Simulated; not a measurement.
Bk III, 95 electrons, occupied as [Rn] 5f9. All-electron calculation, scalar-relativistic Kohn-Sham, LDA (Slater exchange, Perdew-Wang correlation), spin-polarised, spherical densities, point nucleus; open shells are filled with parallel spins first (spin-orbit coupling, left out, can overturn this in heavy ions); hard spherical wall at 7 bohr. Program: a radial shooting solver on a logarithmic mesh with Libxc functionals.

Radial electron density D(r) = 4 pi r^2 rho(r):

```
   r/bohr * D(r) (the largest magnitude, 193, reaches the edge; | marks zero)
 0.001098 |        *
 0.001488 |            *
 0.002017 |                  *
 0.002734 |                        *
 0.003675 |                              *
 0.004981 |                                    *
 0.006751 |                                       *
 0.009149 |                                       *
   0.0123 |                                    *
  0.01667 |                                  *
  0.02259 |                                        *
  0.03062 |                                                  *
  0.04117 |                                                      *
  0.05579 |                                               *
  0.07562 |                                           *
   0.1025 |                                                    *
   0.1378 |                                              *
   0.1867 |                                 *
   0.2531 |                                      *
    0.343 |                              *
   0.4611 |               *
   0.6249 |            *
    0.847 |        *
    1.148 |    *
    1.543 |  *
    2.092 |*
    2.835 *
    3.842 *
    5.165 *
```

D(r) has 4 maxima, at r = 0.00767, 0.0392, 0.110, 0.268 bohr, and minima at 0.0159, 0.0692, 0.193 bohr, inside which lie 1.83, 10.78, 30.21 electrons.

Cost: the run behind this took 0.41 s of wall time on one thread (processor not recorded).
